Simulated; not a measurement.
Reactions of C$_{2}$H$_{6}$OSSi, SMILES `CC1(O)[SiH2]S1`.

Program: an electronic-structure code. Geometries: PBE0-D4/def2-TZVP. ΔE: electronic, gas phase. CBS: MP2 limit from def2 TZ/QZ plus the TZ coupled-cluster correction, frozen cores. This one scheme is used for every species, atoms too. For atomizations the MP2-based limit and the directly extrapolated one differ by several kJ/mol either way, and by 10 to 25 for some Ge, Se and Sn compounds, so smaller differences from it don't rank the levels. Functionals use def2-TZVPP. B3LYP here is the variant with VWN-RPA as its local correlation; programs differ in this. No spin–orbit coupling; open shells (•) take unrestricted orbitals. Spin–orbit coupling would lower the free atoms: a little for C, O, S, Si. One conformer a species, not always the lowest.

| reaction | B3LYP-D4 (eV) | HF/CBS(def2) (eV) | r2SCAN-D4 (eV) | B2PLYP (eV) | CCSD(T)/CBS(def2) (eV) |
| --- | --- | --- | --- | --- | --- |
| `CC1(O)[SiH2]S1` + `[OH][Al]([OH])[O][SiH3]` → `C[O][Al]([OH])[O][SiH3]` + `OC1[SiH2]S1` | 0.71 | 0.55 | 0.80 | 0.73 | 0.82 |
| `CC1(O)[SiH2]S1` → `[CH2]` (triplet) + `OC1[SiH2]S1` | 4.59 | 3.05 | 4.47 | 4.55 | 4.68 |
| `CC1(O)[SiH2]S1` → 2 C• + 6 H• + O• + S• + Si• | 41.13 | 29.19 | 41.54 | 40.68 | 41.32 |
| `CC1(O)[SiH2]S1` + H–F → `OC1(F)[SiH2]S1` + CH₄ | 0.18 | 0.10 | 0.16 | 0.21 | 0.38 |
| `CC1(O)[SiH2]S1` + H₂ → `OC1[SiH2]S1` + CH₄ | -0.57 | -0.83 | -0.53 | -0.62 | -0.53 |
| `CC1(O)[SiH2]S1` → `C[Si]1(S)CO1` | -1.21 | -1.34 | -1.20 | -1.24 | -1.19 |
| `CC1(O)[SiH2]S1` + H–F → `CC1(F)[SiH2]S1` + H₂O | 0.01 | -0.06 | 0.02 | 0.02 | 0.07 |
| `CC1(O)[SiH2]S1` + H₂ → `CC1[SiH2]S1` + H₂O | -0.94 | -1.23 | -0.89 | -1.02 | -1.05 |
| `CC1(O)[SiH2]S1` + `S[SiH](Cl)Cl` → `CS[SiH](Cl)Cl` + `OC1[SiH2]S1` | 0.19 | 0.17 | 0.24 | 0.21 | 0.23 |

Largest T1 diagnostic: 0.014, for `OC1(F)[SiH2]S1`.

Wall times of runs on species here (2 to 13 atoms): PBE0-D4/def2-TZVPP single point (15 runs), 0.05 to 9.5 s each on 2 to 4 threads, plus one NVIDIA H100 GPU for one of the runs; PBE0-D4/def2-TZVP vibrational analysis (12 runs), 0.15 s to 8.4 min each on 2 to 4 threads, plus one NVIDIA H100 GPU for one of the runs. They ran on various AMD EPYC and Arm Neoverse processors (where recorded). Some hosts and some GPUs were shared, and the program was a development build.
